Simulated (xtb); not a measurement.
xtb input (GFN1-xTB):

```bash
xtb mol.xyz --gfn 1 --sp --chrg 0 --uhf 1
```
mol.xyz:
```
10

C     -1.79819755     0.60187463    -0.22409122
C     -0.57937388    -0.32320473    -0.26397536
B      0.76484302     0.25642573     0.28534531
O      1.90855445    -0.45054724     0.30766096
H     -1.62300379     1.50778027    -0.80693556
H     -2.68610785     0.11094852    -0.62701219
H     -2.02217987     0.91266415     0.79782228
H     -0.77921846    -1.24524398     0.29933621
H     -0.38311922    -0.65471498    -1.29305225
H      2.66640714     0.01879589     0.67022678
```

End of the output:

```
         :::::::::::::::::::::::::::::::::::::::::::::::::::::
         ::                     SUMMARY                     ::
         :::::::::::::::::::::::::::::::::::::::::::::::::::::
         :: total energy             -13.533643864273 Eh    ::
         :: gradient norm              0.035604745950 Eh/a0 ::
         :: HOMO-LUMO gap              2.453761197870 eV    ::
         ::.................................................::
         :: SCC energy               -13.680836952677 Eh    ::
         :: -> electrostatic           0.034598528165 Eh    ::
         :: repulsion energy           0.149620502159 Eh    ::
         :: dispersion energy         -0.002427413754 Eh    ::
         :: halogen bond corr.         0.000000000000 Eh    ::
         :: add. restraining           0.000000000000 Eh    ::
         :: total charge               0.000000000000 e     ::
         :::::::::::::::::::::::::::::::::::::::::::::::::::::

           -------------------------------------------------
          |                Property Printout                |
           -------------------------------------------------

    * Orbital Energies and Occupations

         #    Occupation            Energy/Eh            Energy/eV
      -------------------------------------------------------------
         1        2.0000           -0.7764481             -21.1282
         2        2.0000           -0.6408818             -17.4393
         3        2.0000           -0.6314650             -17.1830
         4        2.0000           -0.5924237             -16.1207
         5        2.0000           -0.5698219             -15.5056
         6        2.0000           -0.5482751             -14.9193
         7        2.0000           -0.5297637             -14.4156
         8        2.0000           -0.5279631             -14.3666
         9        2.0000           -0.4884097             -13.2903
        10        2.0000           -0.4725869             -12.8597
        11        2.0000           -0.4633527             -12.6085
        12        1.0000           -0.2876564              -7.8275 (HOMO)
        13                         -0.1974823              -5.3738 (LUMO)
        14                         -0.1237296              -3.3669
        15                         -0.1068019              -2.9062
        16                         -0.0920623              -2.5051
        17                         -0.0638083              -1.7363
Note: The following floating-point exceptions are signalling: IEEE_DENORMAL
normal termination of xtb
        18                         -0.0507942              -1.3822
        19                         -0.0335479              -0.9129
        20                          0.1076743               2.9300
        21                          0.1972204               5.3666
        22                          0.2120826               5.7711
        23                          0.2980527               8.1104
       ...                                ...                  ...
        28                          0.5346320              14.5481
      -------------------------------------------------------------
                  HL-Gap            0.0901741 Eh            2.4538 eV
             Fermi-level           -0.3090370 Eh           -8.4093 eV

  Mulliken/CM5 charges         n(s)   n(p)   n(d)
     1C    -0.08182 -0.22675   1.004  3.077  0.000
     2C    -0.11682 -0.15652   1.045  3.072  0.000
     3B     0.24750  0.11196   1.120  1.633  0.000
     4O    -0.51805 -0.65731   1.683  4.835  0.000
     5H     0.01868  0.07104   0.981  0.000  0.000
     6H     0.02438  0.07546   0.976  0.000  0.000
     7H     0.01868  0.07104   0.981  0.000  0.000
     8H     0.03993  0.10099   0.960  0.000  0.000
     9H     0.03993  0.10099   0.960  0.000  0.000
    10H     0.32758  0.50910   0.672  0.000  0.000

Wiberg/Mayer (AO) data.
largest (>0.10) Wiberg bond orders for each atom

 ---------------------------------------------------------------------------
     #   Z sym  total        # sym  WBO       # sym  WBO       # sym  WBO
 ---------------------------------------------------------------------------
     1   6 C    3.997 --     2 C    1.017     6 H    0.989     5 H    0.988
                             7 H    0.988
     2   6 C    3.977 --     3 B    1.027     1 C    1.017     8 H    0.951
                             9 H    0.951
     3   5 B    2.479 --     4 O    1.284     2 C    1.027
     4   8 O    2.177 --     3 B    1.284    10 H    0.857
     5   1 H    1.011 --     1 C    0.988
     6   1 H    1.008 --     1 C    0.989
     7   1 H    1.011 --     1 C    0.988
     8   1 H    1.009 --     2 C    0.951
     9   1 H    1.009 --     2 C    0.951
    10   1 H    0.943 --     4 O    0.857
 ---------------------------------------------------------------------------

Topologies differ in total number of bonds
Writing topology from bond orders to xtbtopo.mol

 dipole moment from electron density (au)
     X       Y       Z
   0.3895   0.3294   0.2190  total (Debye):    1.411

           -------------------------------------------------
          | TOTAL ENERGY              -13.533643864273 Eh   |
          | GRADIENT NORM               0.035604745950 Eh/α |
          | HOMO-LUMO GAP               2.453761197870 eV   |
           -------------------------------------------------

------------------------------------------------------------------------
------------------------------------------------------------------------
 total:
 SCF:
```
